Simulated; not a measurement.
Reactions of CH₈Al₂Ge, SMILES `[AlH2][CH2][AlH][GeH3]`.

Computed with an electronic-structure code on PBE0-D4/def2-TZVP structures; ΔE is electronic, products minus reactants. CCSD(T)/CBS adds triple-zeta CCSD(T) − MP2 to the extrapolated MP2 energy (def2 sets, frozen cores). This one scheme is used for every species, atoms too. For atomizations the MP2-based limit and the directly extrapolated one differ by several kJ/mol either way, and by 10 to 25 for some Ge, Se and Sn compounds, so smaller differences from it don't rank the levels. Open shells (•) are unrestricted, without spin–orbit coupling. Spin–orbit coupling would lower the free atoms: a little for Al, C; clearly for Ge. For Ge outer-core shells are correlated without core-valence functions, so the limit isn't a true one: a few kJ/mol of doubt a bond, and 10 to 20 or more in all where bonds break to atoms. Scalar relativity is left out up to krypton. Each species was taken in one conformer, which may not be the lowest. Close contacts that the SMILES don't draw, and that count in the energies: Al···S 2.49 Å in `CSC[CH2][AlH2]`.

Q: Order these by ΔE at CCSD(T)/CBS, lowest first. (An estimate is asked.)
A. `[AlH2][CH2][AlH][GeH3]` + `CSC[SiH3]` → `[SiH3][AlH][GeH3]` + `CSC[CH2][AlH2]`
B. `[AlH2][CH2][AlH][GeH3]` + `O[SiH2][SiH3]` → `[AlH2][O][SiH2][SiH3]` + `[CH3][AlH][GeH3]`
C. `[AlH2][CH2][AlH][GeH3]` + CH₃SH → `C[S][AlH][GeH3]` + `[CH3][AlH2]`
D. `[AlH2][CH2][AlH][GeH3]` → 2 Al• + C• + Ge• + 8 H•
E. `[AlH2][CH2][AlH][GeH3]` + `CSCF` → `[F][AlH][GeH3]` + `CSC[CH2][AlH2]`
F. `[AlH2][CH2][AlH][GeH3]` + `O[SiH](O)O` → `O[SiH](O)[O][GeH3]` + `[AlH2][CH2][AlH2]`
G. `[AlH2][CH2][AlH][GeH3]` + `CC(O)O` → `CC(O)[O][AlH2]` + `[CH3][AlH][GeH3]`

A: E (-236.5 kJ/mol), B (-137.4 kJ/mol), G (-107.0 kJ/mol), C (-89.3 kJ/mol), F (-2.1 kJ/mol), A (+24.9 kJ/mol), D (+3428.6 kJ/mol).

Largest T1 diagnostic: 0.018, for Al•.

Wall-clock times of runs on species here (6 to 14 atoms): PBE0-D4/def2-TZVP relaxation (17 runs), 2.7 s to 1.7 min each on 2 to 4 threads, plus one NVIDIA H100 GPU for one of the runs; PBE0-D4/def2-TZVP vibrational analysis (14 runs), 7.5 s to 7.1 min each on 2 to 4 threads. They ran on various AMD EPYC, Arm Neoverse and Intel Xeon processors (where recorded). Some hosts and some GPUs were shared, and the program was a development build.
